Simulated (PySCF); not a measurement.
A calculated (TPSS, PySCF 2.14, cc-pVDZ-X2C, the spin-free X2C one-electron Hamiltonian (Gaussian nucleus)) atom or ion has these occupied shells.

```tsv
shell	electrons	orbital energy (eV)	rms radius, mean of both spins (bohr)
1s α	1	-121608.1	0.0148
1s β	1	-121608.1	0.0148
2s α	1	-22913.1	0.0599
2s β	1	-22913.1	0.0599
2p α	3	-19075.0	0.0567
2p β	3	-19075.0	0.0567
3s α	1	-5827.2	0.153
3s β	1	-5826.7	0.153
3p α	3	-4760.4	0.158
3p β	3	-4759.9	0.158
3d α	5	-3788.3	0.145
3d β	5	-3787.9	0.145
4s α	1	-1502.9	0.329
4s β	1	-1502.5	0.329
4p α	3	-1151.8	0.354
4p β	3	-1151.5	0.354
4d α	5	-786.12	0.371
4d β	5	-785.81	0.371
4f α	7	-413.79	0.368
4f β	7	-413.23	0.368
5s α	1	-334.26	0.678
5s β	1	-332.69	0.678
5p α	3	-224.38	0.762
5p β	3	-222.14	0.762
5d α	5	-105.37	0.900
5d β	5	-102.28	0.900
6s α	1	-48.163	1.51
6s β	1	-44.727	1.51
6p α	3	-22.180	1.90
6p β	3	-19.259	1.90
5f α	6	-1.479	1.75
6d α	2	-1.200	3.84
```

Name the element and its charge.

Pu (plutonium, neutral), in [Rn] 5f6 6d2, one real determinant (an excited configuration).
